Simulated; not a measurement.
A set of 12 reactions (substitution), with CCSD(T)/CBS values in kJ/mol:

| reaction | ΔE |
| --- | --- |
| `C#CNCN` + `N=CS` → `NC/N=C/S` + `C#CN` | -6.3 |
| `CC[O][InH2]` + `N[SiH](F)Br` → `CN[SiH](F)Br` + `C[O][InH2]` | 49.0 |
| `C=C[SiH](N)CC` + H–F → `C=CF` + `CC[SiH2]N` | 84.1 |
| `B/C=N/C` + `N[SiH3]` → `C/N=C/N[SiH3]` + BH₃ | 6.8 |
| `CC(C)(C)C(C)(C)C` + `BNCC` → `BN(CC)C(C)(C)C` + `CC(C)C` | 18.7 |
| `C#C/C=C\[SiH3]` + H–F → `F/C=C/[SiH3]` + `C#C` | 62.3 |
| `O=C/N=C\[SiH3]` + `N#CO` → `N#COC=O` + `N=C[SiH3]` | 9.4 |
| `[CH3][AlH][CH2][SiH2]F` + `[OH][Ti]([F])([Cl])[SeH]` → `C[O][Ti]([F])([Cl])[SeH]` + `F[SiH2][CH2][AlH2]` | 78.1 |
| `CC[AsH]C` + `FCSS` → `CSSCF` + `C[AsH]C` | -8.8 |
| `[CH3][Al]([CH3])[CH2]Cl` + H₂S → `[CH3][Al]([CH3])[CH2]S` + HCl | -19.2 |
| `CC(=N)C[SiH3]` + `BO` → `BOC` + `N=CC[SiH3]` | 74.4 |
| `BS[CH2][GeH3]` + `C=N` → `C=N[CH2][GeH3]` + `BS` | 12.9 |

Calculated with an electronic-structure code (gas phase, PBE0-D4/def2-TZVP geometries, no zero-point term in ΔE). CCSD(T)/CBS adds triple-zeta CCSD(T) − MP2 to the extrapolated MP2 energy (def2 sets, frozen cores). This one scheme is used for every species. Double bonds are as drawn, so ΔE can hold a change between cis and trans. Functionals use def2-TZVPP. def2 core potentials past Kr. For As, Br, Ge, In, Se, Ti outer-core shells are correlated without core-valence functions, which leaves a few kJ/mol of doubt a bond. Scalar relativity is left out up to krypton. Each species was taken in one conformer, which may not be the lowest. Close contacts that the SMILES don't draw, and that count in the energies: Cl···Al 2.50 Å in `[CH3][Al]([CH3])[CH2]Cl`; S···Al 2.52 Å in `[CH3][Al]([CH3])[CH2]S`.

Question: Give the mean, mean absolute and largest difference (level minus CCSD(T)/CBS, kJ/mol) for: PBE-D4, r2SCAN-D4, PBE0-D4, ωB97M-V, B2PLYP, PBE, PBE0, MP2/def2-TZVPP, SCS-MP2/def2-TZVPP, CCSD/def2-TZVPP, CCSD(T)/def2-TZVPP, HF/def2-QZVPP, SCS-MP2/def2-QZVPP, CCSD/CBS(def2). (An estimate is asked.)

Answer: Computed: 
```json
{"level": "PBE-D4", "mean": "-4.2", "mean absolute": "4.8", "largest": "-18.1"}
{"level": "r2SCAN-D4", "mean": "-3.6", "mean absolute": "4.7", "largest": "-18.7"}
{"level": "PBE0-D4", "mean": "-2.7", "mean absolute": "3.7", "largest": "-12.4"}
{"level": "ωB97M-V", "mean": "-2.8", "mean absolute": "4.0", "largest": "-14.9"}
{"level": "B2PLYP", "mean": "-5.0", "mean absolute": "5.7", "largest": "-17.8"}
{"level": "PBE", "mean": "-5.8", "mean absolute": "6.0", "largest": "-27.1"}
{"level": "PBE0", "mean": "-4.2", "mean absolute": "4.8", "largest": "-20.6"}
{"level": "MP2/def2-TZVPP", "mean": "0.6", "mean absolute": "3.7", "largest": "9.7"}
{"level": "SCS-MP2/def2-TZVPP", "mean": "-2.7", "mean absolute": "2.9", "largest": "-8.0"}
{"level": "CCSD/def2-TZVPP", "mean": "-2.5", "mean absolute": "3.4", "largest": "-8.2"}
{"level": "CCSD(T)/def2-TZVPP", "mean": "-2.1", "mean absolute": "2.5", "largest": "-5.4"}
{"level": "HF/def2-QZVPP", "mean": "-8.8", "mean absolute": "11.6", "largest": "-30.8"}
{"level": "SCS-MP2/def2-QZVPP", "mean": "-1.5", "mean absolute": "1.8", "largest": "-4.8"}
{"level": "CCSD/CBS(def2)", "mean": "-0.5", "mean absolute": "1.4", "largest": "-3.6"}
```

The largest T1 diagnostic in the set is 0.023, for `[OH][Ti]([F])([Cl])[SeH]` (customary mark 0.02).

CCSD(T)/CBS is a level of theory with its own doubt, and the functionals carry their triple-zeta basis error, so these figures describe this set and don't rank the functionals.

Wall times of runs on species here (2 to 26 atoms): PBE-D4/def2-TZVPP single point (47 runs), 0.2 to 4.6 s each on 2 to 6 threads, plus one NVIDIA H100 GPU for 4 of the runs; r2SCAN-D4/def2-TZVPP single point (47 runs), 0.45 to 11 s each on 2 to 6 threads, plus one NVIDIA H100 GPU for 4 of the runs; wB97M-V/def2-TZVPP single point (47 runs), 0.55 to 24 s each on 2 to 6 threads, plus one NVIDIA H100 GPU for 4 of the runs; CCSD(T)/def2-QZVPP single point (13 runs), 0.75 s to 2.9 min each on 2 to 4 threads, plus one NVIDIA H100 GPU for 3 of the runs; PBE0-D4/def2-TZVP relaxation (47 runs), 0.6 s to 2.3 min each on 2 to 6 threads, plus one NVIDIA H100 GPU for 5 of the runs; PBE0-D4/def2-TZVP vibrational analysis (31 runs), 1.2 s to 5.3 min each on 2 to 4 threads. They ran on various AMD EPYC, Arm Neoverse and Intel Xeon processors (where recorded). Some hosts and some GPUs were shared, so the times are rough. The program was a development build.
